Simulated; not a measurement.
All-electron atom: the lawrencium ion Lr50+ in [Kr] 4d10 4f7. All-electron calculation, scalar-relativistic Kohn-Sham, SCAN, spin-polarised, spherical densities, finite nucleus; open shells are filled with parallel spins first (spin-orbit coupling, left out, can overturn this in heavy ions); meta-GGA in the generalised Kohn-Sham scheme; Fermi nuclear charge, rms radius 5.95 fm (estimated from 0.836 A^(1/3) + 0.57 fm). Program: a radial shooting solver on a logarithmic mesh with Libxc functionals.

Normalised radial functions P(r) = r R(r), r in bohr:

r	4p down	4d down	4f up
0.000891	0.0157	0.0001	0.0000
0.001267	0.0270	0.0002	0.0000
0.001816	0.0470	0.0005	0.0000
0.002603	0.0812	0.0014	0.0000
0.003731	0.1386	0.0035	0.0000
0.005348	0.2320	0.0088	0.0001
0.007665	0.3754	0.0220	0.0003
0.0109	0.5705	0.0526	0.0012
0.01562	0.8031	0.1232	0.0042
0.02239	0.9749	0.2713	0.0144
0.03209	0.8881	0.5439	0.0463
0.046	0.3125	0.9453	0.1372
0.06541	-0.6746	1.3058	0.3552
0.09375	-1.3736	1.2037	0.8037
0.1344	-0.6429	0.1691	1.4708
0.1926	1.2910	-1.4302	2.0398
0.2761	2.2461	-2.1509	1.9513
0.3925	1.3495	-1.3868	1.1510
0.5626	0.2984	-0.3696	0.3349
0.8064	0.0185	-0.0309	0.0352

4p down: eigenvalue -3626.4 eV, 2 radial nodes at r = 0.0519, 0.153 bohr, <r> = 0.278 bohr, 90 % of the charge inside 0.399 bohr. 4d down: eigenvalue -3145.7 eV, 1 radial node at r = 0.140 bohr, <r> = 0.282 bohr, 90 % of the charge inside 0.411 bohr. 4f up: eigenvalue -2730.3 eV, 0 radial nodes, <r> = 0.261 bohr, 90 % of the charge inside 0.389 bohr.

Empty levels of this run are not shown, since the potential may be unsettled where no density lies.

The calculation behind this needed 0.22 s on one thread (processor not recorded).
